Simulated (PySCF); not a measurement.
Steps of a relaxation of [Eu(MeCOO)]2+

[Eu(MeCOO)]2+ (singlet in the valence; each metal's 4f electrons, 6 of them, lie in its core potential, out of spins and levels). PySCF 2.14.0, RKS TPSS, Eu lcecp-1-SVP with ECP52, O def2-SVP, C def2-SVP, H def2-SVP; non-relativistic Hamiltonian with scalar-relativistic core potentials where named; density fitting; no spin-orbit coupling. Origin of the start: template. Columns: position (Å) and force (eV/Å). Energies are counted from the last step; some of the 7 steps are shown. Forces carry noise of the integration grid, about 0.01 to 0.03 eV/Å.

Run from Python with OMP_NUM_THREADS=2. Where DIIS fails, smearing, a level shift and second-order steps follow.
It took 34 s on 2 threads of Arm Neoverse V2, with other jobs on the host, from the converged density of the start.

```xyz
8
step 0  E = 1.188 eV
Eu    0.0000    0.0000   -0.8130     0.01    0.00    4.14
O     1.1000    0.0000    1.4153     0.67    0.00   -3.46
O    -1.1000    0.0000    1.4153    -0.61    0.00   -3.40
C     0.0000    0.0000    2.0453     0.01    0.00    3.22
C     0.0000    0.0000    3.5553    -0.54    0.00   -0.91
H    -1.0277    0.0000    3.9186    -0.36    0.00    0.11
H     0.5138   -0.8900    3.9186     0.41   -0.36    0.15
H     0.5138    0.8900    3.9186     0.41    0.36    0.15
```

```xyz
8
step 2  E = 0.091 eV
Eu    0.0078    0.0000   -0.5512     0.01    0.00   -0.10
O     1.0831    0.0000    1.2861    -0.15    0.00    1.38
O    -1.0874    0.0000    1.2776     0.15    0.00    1.32
C    -0.0073    0.0000    2.0797    -0.08    0.00   -2.55
C    -0.0292    0.0000    3.5339     0.24    0.00    0.37
H    -1.0634    0.0000    3.9237     0.16    0.00   -0.10
H     0.5482   -0.8861    3.9120    -0.17    0.26   -0.16
H     0.5482    0.8861    3.9120    -0.17   -0.26   -0.16
```

```xyz
8
step 4  E = 0.000 eV
Eu    0.0136    0.0000   -0.5281     0.01    0.00    0.09
O     1.0927    0.0000    1.3314    -0.06    0.00    0.00
O    -1.1026    0.0000    1.3143     0.08    0.00   -0.01
C    -0.0127    0.0000    2.0558    -0.03    0.00   -0.03
C    -0.0259    0.0000    3.5213     0.00    0.00   -0.03
H    -1.0551    0.0000    3.9081     0.02    0.00    0.01
H     0.5449   -0.8804    3.8855     0.00    0.00   -0.01
H     0.5449    0.8804    3.8855     0.00    0.00   -0.01
```

Question: Where does the relaxation end?

Answer: It converges at step 6 in Cs:
```xyz
8
step 6  E = 0
Eu    0.0173    0.0000   -0.5233
O     1.0907    0.0000    1.3345
O    -1.1029    0.0000    1.3132
C    -0.0156    0.0000    2.0561
C    -0.0268    0.0000    3.5200
H    -1.0537    0.0000    3.9117
H     0.5455   -0.8808    3.8808
H     0.5455    0.8808    3.8808
```

Question: How did the contacts change?

Answer: 
```csv
contact,start (Å),end (Å)
Eu1–O2 (MeCOO),2.485,2.146
```


No frequency check is given that shows the relaxed geometry to be a minimum. An lcecp potential fixes the number of 4f electrons, so in runs with it no electron can move into or out of that shell.
